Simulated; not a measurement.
`Cl[CH2][ZnH]` + `OCF` → `FC[O][ZnH]` + `CCl`  (ligand exchange at a Zn–C bond)

Program: an electronic-structure code. Geometries: PBE0-D4/def2-TZVP. ΔE: electronic, gas phase. CCSD(T)/CBS is the MP2 limit (def2-TZVPP, def2-QZVPP) plus CCSD(T) − MP2 in def2-TZVPP, frozen cores. This one scheme is used for every species. DFT in def2-TZVPP. B3LYP here is the variant with VWN-RPA as its local correlation; programs differ in this. Scalar relativity is left out up to krypton. One conformer a species, not always the lowest.

`Cl[CH2][ZnH]`:

```xyz
6

Cl    1.720    0.851    0.425
C     0.405    0.095   -0.554
Zn   -1.009   -0.342    0.725
H     0.123    0.824   -1.313
H     0.846   -0.766   -1.056
H    -2.085   -0.661    1.773
```

`OCF`:

```xyz
6

O     0.244   -0.761   -0.729
C    -0.006    0.056    0.341
F    -1.288    0.566    0.288
H     0.310   -0.228   -1.527
H     0.667    0.921    0.385
H     0.073   -0.554    1.242
```

`FC[O][ZnH]`:

Cartesian coordinates in Å:
```
F -0.893 -0.819 0.521
C -0.856 0.531 0.059
O 0.382 0.809 -0.376
Zn 1.524 -0.591 -0.224
H -1.613 0.580 -0.734
H -1.153 1.135 0.926
H 2.609 -1.645 -0.171
```

`CCl`:

Z-matrix (Å, degrees):
```
C
Cl 1 1.773
H 1 1.088 2 108.6
H 1 1.087 2 108.7 3 -120.0
H 1 1.088 2 108.7 3 120.0
```

```json
{"level": "r2SCAN-D4", "ΔE (kJ/mol)": "-88.3", "difference from CCSD(T)/CBS": "-2.0"}
{"level": "PBE0-D4", "ΔE (kJ/mol)": "-79.0", "difference from CCSD(T)/CBS": "7.3"}
{"level": "ωB97M-V", "ΔE (kJ/mol)": "-83.9", "difference from CCSD(T)/CBS": "2.4"}
{"level": "B2PLYP", "ΔE (kJ/mol)": "-88.4", "difference from CCSD(T)/CBS": "-2.1"}
{"level": "PBE", "ΔE (kJ/mol)": "-77.4", "difference from CCSD(T)/CBS": "8.9"}
{"level": "r2SCAN", "ΔE (kJ/mol)": "-88.3", "difference from CCSD(T)/CBS": "-2.0"}
{"level": "PBE0", "ΔE (kJ/mol)": "-79.1", "difference from CCSD(T)/CBS": "7.2"}
{"level": "B3LYP", "ΔE (kJ/mol)": "-85.9", "difference from CCSD(T)/CBS": "0.4"}
{"level": "HF/def2-TZVPP", "ΔE (kJ/mol)": "-99.0", "difference from CCSD(T)/CBS": "-12.7"}
{"level": "SCS-MP2/def2-TZVPP", "ΔE (kJ/mol)": "-89.4", "difference from CCSD(T)/CBS": "-3.1"}
{"level": "CCSD/def2-TZVPP", "ΔE (kJ/mol)": "-88.3", "difference from CCSD(T)/CBS": "-2.0"}
{"level": "HF/def2-QZVPP", "ΔE (kJ/mol)": "-101.4", "difference from CCSD(T)/CBS": "-15.1"}
{"level": "SCS-MP2/def2-QZVPP", "ΔE (kJ/mol)": "-89.6", "difference from CCSD(T)/CBS": "-3.3"}
{"level": "HF/CBS(def2)", "ΔE (kJ/mol)": "-101.7", "difference from CCSD(T)/CBS": "-15.4"}
{"level": "MP2/CBS(def2)", "ΔE (kJ/mol)": "-84.9", "difference from CCSD(T)/CBS": "1.4"}
{"level": "CCSD/CBS(def2)", "ΔE (kJ/mol)": "-87.4", "difference from CCSD(T)/CBS": "-1.1"}
{"level": "CCSD(T)/CBS", "ΔE (kJ/mol)": "-86.3", "difference from CCSD(T)/CBS": "0"}
```

Largest T1 diagnostic among the species: 0.016.

In def2-TZVPP, CCSD(T) changes the Hartree–Fock value by +11.8 kJ/mol (the triples alone add +1.1 kJ/mol) and MP2 by +13.2 kJ/mol.

Wall times of runs on species here (5 to 7 atoms): PBE0-D4/def2-TZVPP single point (4 runs), 0.9 to 2.5 s each on 2 to 4 threads; MP2/def2-QZVPP single point, 4.3 s on 2 threads; B97M-V/def2-TZVPP single point (3 runs), 2.7 to 9 s each on 2 threads; wB97M-V/def2-TZVPP single point (4 runs), 3.1 to 10 s each on 2 to 4 threads; PBE0-D4/def2-TZVP relaxation (4 runs), 6.5 to 27 s each on 2 to 4 threads; CCSD(T)/def2-QZVPP single point, 28 s on 2 threads. They ran on Arm Neoverse V1 or Arm Neoverse V2 (where recorded). Some hosts were shared, so the times are rough. The program was a development build.
